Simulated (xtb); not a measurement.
Someone meant to run GFN2-xTB run with xtb on GaO, doublet, geometry from GFN2-xTB (such geometries of metal compounds can be far from the true shape).

The xtb input:
```
$ xtb mol.xyz --gfn 2 --chrg 0 --uhf 1 --json

# file mol.xyz
1

Ga   -0.00000000   -0.00000000   -0.33770072
O     0.00000000    0.00000000    1.30859028
```

Output, abridged:

```
   ID    Z sym.   atoms
    1   31 Ga     1

           -------------------------------------------------
          |                Calculation Setup                |
           -------------------------------------------------

           -------------------------------------------------
          |                 G F N 2 - x T B                 |
           -------------------------------------------------

          ...................................................
          :                      SETUP                      :
          :.................................................:
          :  # basis functions                  10          :
          :  # atomic orbitals                   9          :
          :  # shells                            3          :
          :  # electrons                         3          :
          :  max. iterations                   250          :
          :  Hamiltonian                  GFN2-xTB          :
          :  restarted?                      false          :
          :  GBSA solvation                  false          :
          :  PC potential                    false          :
          :  electronic temp.          300.0000000     K    :
          :  accuracy                    1.0000000          :
          :  -> integral cutoff          0.2500000E+02      :
          :  -> integral neglect         0.1000000E-07      :
          :  -> SCF convergence          0.1000000E-05 Eh   :
          :  -> wf. convergence          0.1000000E-03 e    :
          :  Broyden damping             0.4000000          :
          :  net charge                          0          :
          :  unpaired electrons                  1          :
          ...................................................

 iter      E             dE          RMSdq      gap      omega  full diag
   1     -1.0811118 -0.108111E+01  0.184E-09    0.00       0.0  T
   2     -1.0811118  0.155431E-14  0.148E-09    0.00       0.0  T
   3     -1.0811118  0.888178E-15  0.118E-09    0.00       0.0  T

   *** convergence criteria satisfied after 3 iterations ***

         :::::::::::::::::::::::::::::::::::::::::::::::::::::
         ::                     SUMMARY                     ::
         :::::::::::::::::::::::::::::::::::::::::::::::::::::
         :: total energy              -1.081111835714 Eh    ::
         :: gradient norm              0.000000000000 Eh/a0 ::
         :: HOMO-LUMO gap              0.000000000000 eV    ::
[...]

         #    Occupation            Energy/Eh            Energy/eV
      -------------------------------------------------------------
         1        2.0000           -0.4575164             -12.4497
         2        0.3333           -0.1642648              -4.4699 (HOMO)
         3        0.3333           -0.1642648              -4.4699 (LUMO)
         4        0.3333           -0.1642648              -4.4699
         5                         -0.0213975              -0.5823
         6                         -0.0213975              -0.5823
         7                         -0.0213975              -0.5823
         8                         -0.0213975              -0.5823
         9                         -0.0213975              -0.5823
      -------------------------------------------------------------
                  HL-Gap            0.0000000 Eh            0.0000 eV
             Fermi-level           -0.2379070 Eh           -6.4738 eV

     #   Z          covCN         q      C6AA      α(0)
     1  31 Ga       0.000     0.000   493.372    56.251

 Mol. C6AA /au·bohr⁶  :        493.371581
 Mol. C8AA /au·bohr⁸  :      55463.931982
 Mol. α(0) /au        :         56.251410

Wiberg/Mayer (AO) data.
largest (>0.10) Wiberg bond orders for each atom

 ---------------------------------------------------------------------------
     #   Z sym  total        # sym  WBO       # sym  WBO       # sym  WBO
 ---------------------------------------------------------------------------
     1  31 Ga   0.000
 ---------------------------------------------------------------------------

molecular dipole:
                 x           y           z       tot (Debye)
 q only:        0.000       0.000      -0.000
   full:        0.000      -0.000       0.000       0.000
molecular quadrupole (traceless):
                xx          xy          yy          xz          yz          zz
 q only:       -0.000       0.000      -0.000       0.000       0.000       0.000
  q+dip:        0.000       0.000       0.000      -0.000       0.000      -0.000
   full:        0.000       0.000       0.000       0.000       0.000      -0.000

           -------------------------------------------------
          | TOTAL ENERGY               -1.081111835714 Eh   |
          | GRADIENT NORM               0.000000000000 Eh/α |
          | HOMO-LUMO GAP               0.000000000000 eV   |
           -------------------------------------------------

normal termination of xtb
```

Question: Diagnose this run.

Answer: The first line of the XYZ file counts one atom too few. The run ends without an error, but with the wrong result: -1.08111 Eh against -5.24042 Eh for the correct input (4.16 Eh). Signs: gap 0.00 eV in place of 6.06 eV. Mend: give the true count.
```diff
 # file mol.xyz
-1
+2
```
